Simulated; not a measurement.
C2H10Al2, singlet, geometry from GFN2-xTB (such geometries of metal compounds can be far from the true shape); HF/aug-cc-pVDZ.

The program was given this input:
Input:
```yaml
crystal:
  periodic: [false, false, false]
  atoms:
    - {symbol: Al, position_ang: [1.28736537, -0.01642584, 0.22825477]}
    - {symbol: Al, position_ang: [-1.29083694, 0.01525372, 0.20781473]}
    - {symbol: C, position_ang: [0.02296813, 1.65687461, -0.32912975]}
    - {symbol: H, position_ang: [0.89539828, 2.29703449, -0.10511443]}
    - {symbol: H, position_ang: [-0.83691170, 2.31832018, -0.11884823]}
    - {symbol: H, position_ang: [0.03035899, 1.54625732, -1.43281829]}
    - {symbol: H, position_ang: [1.69750573, -0.02562045, 1.72313156]}
    - {symbol: H, position_ang: [2.40877121, -0.02718069, -0.84858799]}
    - {symbol: C, position_ang: [-0.01765425, -1.65508046, -0.33835543]}
    - {symbol: H, position_ang: [-0.89351296, -2.29639794, -0.13170284]}
    - {symbol: H, position_ang: [0.83879701, -2.31768363, -0.11796905]}
    - {symbol: H, position_ang: [-0.00747711, -1.53853160, -1.44141118]}
    - {symbol: H, position_ang: [-1.72472561, 0.01643009, 1.69600003]}
    - {symbol: H, position_ang: [-2.39495672, 0.03184494, -0.88667205]}
basis:
  gaussian:
    orbitals: aug-cc-pVDZ
hamiltonian:
  xc: hf
scf: {lower_state_search: off}
```

Problem. Write the output that the program gives for this input, abridged.

Solution. 
```
Functional definition: HF
these checks for a lower state are left out or cut short: stability, starts, cluster_reference, orbital_swaps, neighbouring_geometries, increment
2098 factors; their error is unknown
mean field evaluation 1: about -15379.4982 eV, gradient 3.7e1 eV
mean field evaluation 2: about -15383.0557 eV, gradient 1.5e1 eV
mean field evaluation 4: about -15383.7695 eV, gradient 3.0e-1 eV
mean field evaluation 8: about -15384.2992 eV, gradient 6.4e-6 eV
mean field -15384.29922595 eV, -565.3625687010 hartree, gradient 6.2e-6 eV, S^2 0.000000; 0 other end points of the search recorded, 0 dependent functions left out
reference -15384.29922595 eV, -565.3625687010 hartree; 24, 24 occupied and 166, 166 virtual orbitals, 2098 factors
Total energy: -15384.29922595 eV, -565.3625687010 hartree
Checks for a lower state left out: stability, starts, cluster_reference, orbital_swaps, neighbouring_geometries, increment
```
